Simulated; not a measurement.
Input (RI-MP2/def2-TZVPPD):
A basis named .json is the Basis Set Exchange file of that set.

Input:
```yaml
crystal:
  periodic: [false, false, false]
  atoms:
    - {symbol: Ni, position_ang: [-0.00000000, -0.00000000, -0.79061630]}
    - {symbol: Cl, position_ang: [0.00000000, 0.00000000, 1.30219155]}
basis:
  gaussian:
    orbitals: def2-TZVPPD.json
    fitting: {mean_field: def2-universal-jkfit, correlation: def2-TZVPPD-RIFIT.json}
magnetization: {spin_polarized: true, initial_magnetization: 1}
correlation: {method: mp2, electrons: outside_noble_gas}
```

End of the output:

```
integrals: 0.05 GiB planned
392 factors; integrals over basis functions are off by at most 1.4e0 eV
364 factors; integrals over basis functions are off by at most 1.7e2 eV
mean field: 0.28 GiB planned
mean field evaluation 1: about -53489.3859 eV, gradient 8.0e1 eV
mean field evaluation 2: about -52786.3666 eV, gradient 3.5e2 eV
mean field evaluation 4: about -53503.2593 eV, gradient 1.2e1 eV
mean field evaluation 8: about -53507.5708 eV, gradient 2.8e0 eV
mean field evaluation 16: about -53507.6577 eV, gradient 4.1e-1 eV
mean field evaluation 32: about -53508.6437 eV, gradient 2.4e-6 eV
mean field evaluation 64: about -53508.5833 eV, gradient 4.6e0 eV
mean field evaluation 96: about -53507.6238 eV, gradient 9.3e0 eV
mean field evaluation 128: about -53508.5416 eV, gradient 5.2e-2 eV
mean field evaluation 160: about -53508.5322 eV, gradient 8.3e-2 eV
mean field -53508.64366184 eV, -1966.4063851113 hartree, gradient 2.4e-6 eV, S^2 1.732161; 18 other end points of the search recorded, 0 dependent functions left out
14 core orbitals not correlated
reference -53508.64366184 eV, -1966.4063851113 hartree; 9, 8 occupied and 95, 96 virtual orbitals, 364 factors
second order -13.62476257 eV of doubles, -0.00000000 eV of singles
Total energy: -53522.26842441 eV, -1966.9070859006 hartree
```

The spin state was set by rule; other spins were not relaxed.

The determinant is spin-contaminated: <S^2> is 1.73 against 0.75 for a pure state.
